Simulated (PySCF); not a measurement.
C₂H₃AlFNO, SMILES C(=O)=[N][Al]([CH3])[F]. Atoms are numbered in the order given.

```xyz
9

Al    -0.7539     0.4172    -0.2572
F     -2.1931    -0.3335     0.1072
C     -0.7269     2.1135    -1.1708
H      0.2829     2.3919    -1.5106
H     -1.0867     2.9184    -0.5069
H     -1.3971     2.1113    -2.0463
N      0.7094    -0.4410     0.2605
C      1.6808    -1.0523     0.6290
O      2.6313    -1.6406     0.9837
```
Charge 0, spin multiplicity 1.

The structure is a stationary point at r2SCAN-D4/def2-SVP. The structure was generated by enumeration; whether it is a known compound was not checked. Other conformers were not sampled.

Two levels are set side by side: PBE/pcSseg-1 (PySCF) and PBE0/pcSseg-1 (PySCF). GIAO shifts against CFCl3 (¹⁹F), H2O (¹⁷O), NH3 (¹⁵N), TMS (¹H), TMS (¹³C) at the same level; non-relativistic, no solvent, atoms listed together averaged. Differences are taken from unrounded values.

```tsv
quantity	PBE0	PBE	PBE minus PBE0
δ(¹⁹F) of F2 (ppm)	-156.9	-165.4	-8.5
δ(¹³C) of C3 (ppm)	-15.1	-15.7	-0.6
δ(¹⁵N) of N7 (ppm)	56.0	61.2	5.2
δ(¹³C) of C8 (ppm)	129.6	123.7	-5.9
δ(¹⁷O) of O9 (ppm)	137.6	142.2	4.6
```

Rough cost on one machine, each run with all the roots and properties that it gave: PBE0 against PBE within a factor of 2.
